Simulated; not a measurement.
Consider the isomerisation: `O[SiH2]C[SiH2]Cl` → `O[SiH2][SiH2]CCl`.

Program: an electronic-structure code. Geometries: PBE0-D4/def2-TZVP. ΔE: electronic, gas phase. CBS: MP2 limit from def2 TZ/QZ plus the TZ coupled-cluster correction, frozen cores. Functionals use def2-TZVPP. B3LYP here is the variant with VWN-RPA as its local correlation; programs differ in this. Each species was taken in one conformer, which may not be the lowest.

```
             level  ΔE (kJ/mol)
            PBE-D4        176.1
          B3LYP-D4        189.0
           ωB97X-V        192.1
            r2SCAN        195.4
              PBE0        186.4
             B3LYP        188.6
CCSD(T)/def2-TZVPP        195.3
SCS-MP2/def2-QZVPP        204.1
```

What does CCSD(T)/CBS give? (Estimate.)

The calculation gave: +196.9 kJ/mol. The listed levels differ from it by -20.8, -7.9, -4.8, -1.5, -10.5, -8.3, -1.6, 7.2 kJ/mol.

Largest T1 diagnostic among the species: 0.011.

From PBE to PBE0 (25 % exact exchange), in def2-TZVPP and without D4, ΔE moves by +10.6 kJ/mol.

CCSD(T)/CBS has its own doubt, a few kJ/mol and more with outer-core shells, so smaller differences from it don't rank the levels.

Wall-clock times of runs on species here (12 atoms): PBE-D4/def2-TZVPP single point (2 runs), 3.3 to 3.4 s each; CCSD(T)/def2-TZVPP single point (2 runs), 4.1 to 4.5 min each. They ran on 4 threads of Arm Neoverse V1 or Arm Neoverse V2. The hosts were shared with other jobs. The program was a development build.
